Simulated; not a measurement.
**Nudged elastic band run: AlClH4OSi**

Input file:

```yaml
crystal:
  periodic: [false, false, false]
  atoms:
    - { symbol: Al, position_ang: [0.414778, -0.059025, 0.080367] }
    - { symbol: Cl, position_ang: [0.712961, 0.07268, 2.155222] }
    - { symbol: H, position_ang: [1.559477, 0.391724, -0.896212] }
    - { symbol: O, position_ang: [-1.054198, -0.646891, -0.506775] }
    - { symbol: Si, position_ang: [-2.55831, -1.280814, -0.713937] }
    - { symbol: H, position_ang: [-2.728484, -2.50715, 0.113722] }
    - { symbol: H, position_ang: [-3.599379, -0.289449, -0.325153] }
    - { symbol: H, position_ang: [-2.753146, -1.641376, -2.144933] }
basis:
  gaussian: { orbitals: "6-31G*" }
hamiltonian:
  xc: pbe0
neb:
  order_check: false
  images: 5
  f_tol: 0.05
  max_iterations: 60
  final_atoms:
    - { symbol: Al, position_ang: [-0.14916274, -0.27875909, 0.09553182] }
    - { symbol: Cl, position_ang: [3.30770568, 1.11447358, 1.49325782] }
    - { symbol: H, position_ang: [2.17603565, 0.66221726, 1.03856447] }
    - { symbol: O, position_ang: [-1.63815448, -0.88967286, -0.47197141] }
    - { symbol: Si, position_ang: [-3.08679612, -1.4993701, -0.97961788] }
    - { symbol: H, position_ang: [-3.38716531, -2.7732976, -0.26762125] }
    - { symbol: H, position_ang: [-4.18096453, -0.52773846, -0.70127425] }
    - { symbol: H, position_ang: [-3.04779915, -1.76815373, -2.44456832] }
  initial_path:
    images:
      - { positions_ang: [[0.414778, -0.059025, 0.080367], [0.712961, 0.07268, 2.155222], [1.559477, 0.391724, -0.896212], [-1.054198, -0.646891, -0.506775], [-2.55831, -1.280814, -0.713937], [-2.728484, -2.50715, 0.113722], [-3.599379, -0.289449, -0.325153], [-2.753146, -1.641376, -2.144933]] }
      - { positions_ang: [[0.27690332, -0.03907459, 0.05108973], [0.98574262, 0.05794172, 2.06350963], [1.62659498, 0.25973799, -0.58976299], [-1.21497433, -0.43450286, -0.6391783], [-2.60216195, -1.26343778, -0.75082255], [-2.58387327, -2.40768275, 0.13675976], [-3.7270077, -0.41095515, -0.37105259], [-2.76752466, -1.72232758, -2.1382417]] }
      - { positions_ang: [[0.13902863, -0.01912418, 0.02181246], [1.25852424, 0.04320344, 1.97179726], [1.69371295, 0.12775198, -0.28331398], [-1.37575065, -0.22211473, -0.77158159], [-2.6460139, -1.24606156, -0.78770809], [-2.43926255, -2.3082155, 0.15979751], [-3.8546364, -0.53246129, -0.41695217], [-2.78190333, -1.80327915, -2.13155039]] }
      - { positions_ang: [[0.00115395, 0.00082623, -0.00746481], [1.53130587, 0.02846516, 1.88008489], [1.76083093, -0.00423403, 0.02313503], [-1.53652698, -0.00972659, -0.90398489], [-2.68986586, -1.22868534, -0.82459364], [-2.29465182, -2.20874825, 0.18283527], [-3.9822651, -0.65396744, -0.46285176], [-2.79628199, -1.88423073, -2.12485909]] }
      - { positions_ang: [[-0.04895162, -0.09236888, 0.0268674], [2.12343914, 0.39046797, 1.75114254], [1.8992325, 0.2179164, 0.36161151], [-1.57040281, -0.30304202, -0.7599804], [-2.82217594, -1.3189136, -0.87626839], [-2.65882298, -2.39693137, 0.03268309], [-4.04849824, -0.61189111, -0.54232592], [-2.88012104, -1.8455384, -2.23142883]] }
      - { positions_ang: [[-0.09905718, -0.18556398, 0.06119961], [2.71557241, 0.75247078, 1.62220018], [2.03763408, 0.44006683, 0.70008799], [-1.60427865, -0.59635744, -0.6159759], [-2.95448603, -1.40914185, -0.92794314], [-3.02299415, -2.58511449, -0.11746908], [-4.11473138, -0.56981479, -0.62180009], [-2.9639601, -1.80684606, -2.33799858]] }
      - { positions_ang: [[-0.14916274, -0.27875909, 0.09553182], [3.30770568, 1.11447358, 1.49325782], [2.17603565, 0.66221726, 1.03856447], [-1.63815448, -0.88967286, -0.47197141], [-3.08679612, -1.4993701, -0.97961788], [-3.38716531, -2.7732976, -0.26762125], [-4.18096453, -0.52773846, -0.70127425], [-3.04779915, -1.76815373, -2.44456832]] }
```

Launched with:

```bash
$ dft run input.yaml --threads 1 --pin off --max-ram 2048MiB --backend cpu --events-out ev --progress --plain --runs-dir out
```

Output, in part (warnings, iteration lines, the closing report on the highest movable image, with atoms numbered from 0):

```
NEB end point (image 0): max|allowed force component| = 1.240e-2 eV/Å (the criterion of neb.relax_end_points is 1.000e-2)
NEB end point (image 6): max|allowed force component| = 2.850e-2 eV/Å (the criterion of neb.relax_end_points is 1.000e-2)
NEB iter   1: max|band force component| = 3.846e0 eV/Å  barrier→ = 3.4213 eV  barrier← = 1.2402 eV  Δτ_max = 0.1998 Å  (175 SCF iters)
NEB iter   2: max|band force component| = 1.441e0 eV/Å  barrier→ = 3.3858 eV  barrier← = 1.2046 eV  Δτ_max = 0.2000 Å  (139 SCF iters)
NEB iter   3: max|band force component| = 2.438e0 eV/Å  barrier→ = 3.5814 eV  barrier← = 1.4002 eV  Δτ_max = 0.0985 Å  (141 SCF iters)
NEB iter   4: max|band force component| = 2.120e0 eV/Å  barrier→ = 3.4025 eV  barrier← = 1.2214 eV  Δτ_max = 0.1000 Å  (137 SCF iters)
NEB iter   5: max|band force component| = 1.122e0 eV/Å  barrier→ = 3.0891 eV  barrier← = 0.9080 eV  Δτ_max = 0.0999 Å  (140 SCF iters)
NEB iter   6: max|band force component| = 9.850e-1 eV/Å  barrier→ = 2.9276 eV  barrier← = 0.7465 eV  Δτ_max = 0.0993 Å  (135 SCF iters)
NEB iter   7: max|band force component| = 8.425e-1 eV/Å  barrier→ = 2.7297 eV  barrier← = 0.5486 eV  Δτ_max = 0.1023 Å  (136 SCF iters)
NEB iter   8: max|band force component| = 6.319e-1 eV/Å  barrier→ = 2.9387 eV  barrier← = 0.7576 eV  Δτ_max = 0.1001 Å  (139 SCF iters)
NEB iter   9: max|band force component| = 8.649e-1 eV/Å  barrier→ = 3.1032 eV  barrier← = 0.9221 eV  CI = image 2  Δτ_max = 0.1004 Å  (139 SCF iters)
NEB iter  10: max|band force component| = 7.334e-1 eV/Å  barrier→ = 3.1472 eV  barrier← = 0.9660 eV  CI = image 2  Δτ_max = 0.1008 Å  (137 SCF iters)
NEB iter  11: max|band force component| = 2.778e-1 eV/Å  barrier→ = 3.1044 eV  barrier← = 0.9232 eV  CI = image 2  Δτ_max = 0.1009 Å  (138 SCF iters)
NEB iter  12: max|band force component| = 2.943e-1 eV/Å  barrier→ = 3.0773 eV  barrier← = 0.8962 eV  CI = image 2  Δτ_max = 0.1013 Å  (133 SCF iters)
NEB iter  13: max|band force component| = 2.289e-1 eV/Å  barrier→ = 3.0611 eV  barrier← = 0.8799 eV  CI = image 2  Δτ_max = 0.1002 Å  (133 SCF iters)
NEB iter  14: max|band force component| = 1.157e-1 eV/Å  barrier→ = 3.0541 eV  barrier← = 0.8730 eV  CI = image 2  Δτ_max = 0.2000 Å  (133 SCF iters)
NEB iter  15: max|band force component| = 3.680e-1 eV/Å  barrier→ = 3.0527 eV  barrier← = 0.8716 eV  CI = image 2  Δτ_max = 0.1006 Å  (128 SCF iters)
NEB iter  16: max|band force component| = 9.184e-2 eV/Å  barrier→ = 3.0518 eV  barrier← = 0.8707 eV  CI = image 2  Δτ_max = 0.1029 Å  (120 SCF iters)
NEB iter  17: max|band force component| = 6.784e-2 eV/Å  barrier→ = 3.0505 eV  barrier← = 0.8694 eV  CI = image 2  Δτ_max = 0.0611 Å  (132 SCF iters)
NEB iter  18: max|band force component| = 8.678e-2 eV/Å  barrier→ = 3.0489 eV  barrier← = 0.8677 eV  CI = image 2  Δτ_max = 0.0306 Å  (132 SCF iters)
NEB iter  19: max|band force component| = 6.968e-2 eV/Å  barrier→ = 3.0471 eV  barrier← = 0.8660 eV  CI = image 2  Δτ_max = 0.0305 Å  (129 SCF iters)
NEB iter  20: max|band force component| = 6.016e-2 eV/Å  barrier→ = 3.0453 eV  barrier← = 0.8642 eV  CI = image 2  Δτ_max = 0.0305 Å  (128 SCF iters)
NEB iter  21: max|band force component| = 5.420e-2 eV/Å  barrier→ = 3.0438 eV  barrier← = 0.8626 eV  CI = image 2  Δτ_max = 0.0306 Å  (129 SCF iters)
NEB iter  22: max|band force component| = 1.439e-1 eV/Å  barrier→ = 3.0424 eV  barrier← = 0.8613 eV  CI = image 2  Δτ_max = 0.0153 Å  (131 SCF iters)
NEB iter  23: max|band force component| = 3.662e-2 eV/Å  barrier→ = 3.0418 eV  barrier← = 0.8607 eV  CI = image 2  Δτ_max = 0.0279 Å  (123 SCF iters)
NEB iter  24: max|band force component| = 6.718e-2 eV/Å  barrier→ = 3.0409 eV  barrier← = 0.8597 eV  CI = image 2  Δτ_max = 0.0306 Å  (29 SCF iters)
NEB iter  25: max|band force component| = 4.932e-2 eV/Å  barrier→ = 3.0400 eV  barrier← = 0.8589 eV  CI = image 2  Δτ_max = 0.0173 Å  (129 SCF iters)
NEB iter  26: max|band force component| = 8.876e-2 eV/Å  barrier→ = 3.0395 eV  barrier← = 0.8584 eV  CI = image 2  Δτ_max = 0.0306 Å  (30 SCF iters)
NEB iter  27: max|band force component| = 4.739e-2 eV/Å  barrier→ = 3.0392 eV  barrier← = 0.8580 eV  CI = image 2  Δτ_max = 0.0104 Å  (122 SCF iters)
NEB iter  28: max|band force component| = 6.755e-2 eV/Å  barrier→ = 3.0390 eV  barrier← = 0.8578 eV  CI = image 2  Δτ_max = 0.0433 Å  (24 SCF iters)
NEB iter  29: max|band force component| = 3.442e-2 eV/Å  barrier→ = 3.0388 eV  barrier← = 0.8576 eV  CI = image 2  Δτ_max = 0.0000 Å  (254 SCF iters)
Total energy: -29096.13493556 eV, -1069.2632368133 hartree
Atom 0 at     0.341308     0.116134    -0.619406 Å, force    -0.000037     0.001393     0.003571 eV/Å
Atom 1 at     1.188398    -0.097488     1.815519 Å, force    -0.000457    -0.001414    -0.001158 eV/Å
Atom 2 at     1.692488     0.504132     0.348401 Å, force     0.000014     0.001352     0.003347 eV/Å
Atom 3 at    -1.196174    -0.561241    -0.786557 Å, force     0.002078    -0.001411    -0.012195 eV/Å
Atom 4 at    -2.668705    -1.309458    -0.751943 Å, force    -0.001609    -0.000951     0.004048 eV/Å
Atom 5 at    -2.661006    -2.427996     0.229027 Å, force     0.000775     0.000661     0.000838 eV/Å
Atom 6 at    -3.723014    -0.331058    -0.370413 Å, force     0.000900     0.000745     0.000445 eV/Å
Atom 7 at    -2.979595    -1.853326    -2.102326 Å, force    -0.001664    -0.000375     0.001104 eV/Å
Dipole moment:    -0.201140     0.033309    -0.528015 e Å
```

The run converged. The band force fell under the threshold earlier too, but the program's further tests of the path sent the band on. Neighbouring images differ by up to 2.4 eV, so the band resolves the path poorly. A vibrational analysis at the climbing image gives one clearly imaginary mode, 1036i cm⁻¹: a first-order saddle point. The orbitals stay closed-shell, which can raise the energy where a bond breaks towards radicals; this wasn't checked here.

Final band (atoms are numbered from 1 in the order of the input):

```json
{"image": "0", "path coordinate (Å)": "0.00", "energy (kJ/mol)": "0.0", "Al1–Cl2 (Å)": "2.10", "Al1–H3 (Å)": "1.57", "Cl2–H3 (Å)": "3.18"}
{"image": "1", "path coordinate (Å)": "0.93", "energy (kJ/mol)": "59.2", "Al1–Cl2 (Å)": "2.14", "Al1–H3 (Å)": "1.55", "Cl2–H3 (Å)": "2.57"}
{"image": "2", "path coordinate (Å)": "1.87", "energy (kJ/mol)": "293.2", "Al1–Cl2 (Å)": "2.59", "Al1–H3 (Å)": "1.71", "Cl2–H3 (Å)": "1.66"}
{"image": "3", "path coordinate (Å)": "2.89", "energy (kJ/mol)": "219.7", "Al1–Cl2 (Å)": "3.58", "Al1–H3 (Å)": "2.50", "Cl2–H3 (Å)": "1.30"}
{"image": "4", "path coordinate (Å)": "3.90", "energy (kJ/mol)": "214.0", "Al1–Cl2 (Å)": "3.87", "Al1–H3 (Å)": "2.63", "Cl2–H3 (Å)": "1.30"}
{"image": "5", "path coordinate (Å)": "4.92", "energy (kJ/mol)": "211.4", "Al1–Cl2 (Å)": "3.95", "Al1–H3 (Å)": "2.66", "Cl2–H3 (Å)": "1.30"}
{"image": "6", "path coordinate (Å)": "5.94", "energy (kJ/mol)": "210.4", "Al1–Cl2 (Å)": "3.98", "Al1–H3 (Å)": "2.68", "Cl2–H3 (Å)": "1.30"}
```

Time of the run: 6.9 min on 1 thread of Arm Neoverse V2, with other jobs on the host, peak memory 0.18 GiB.
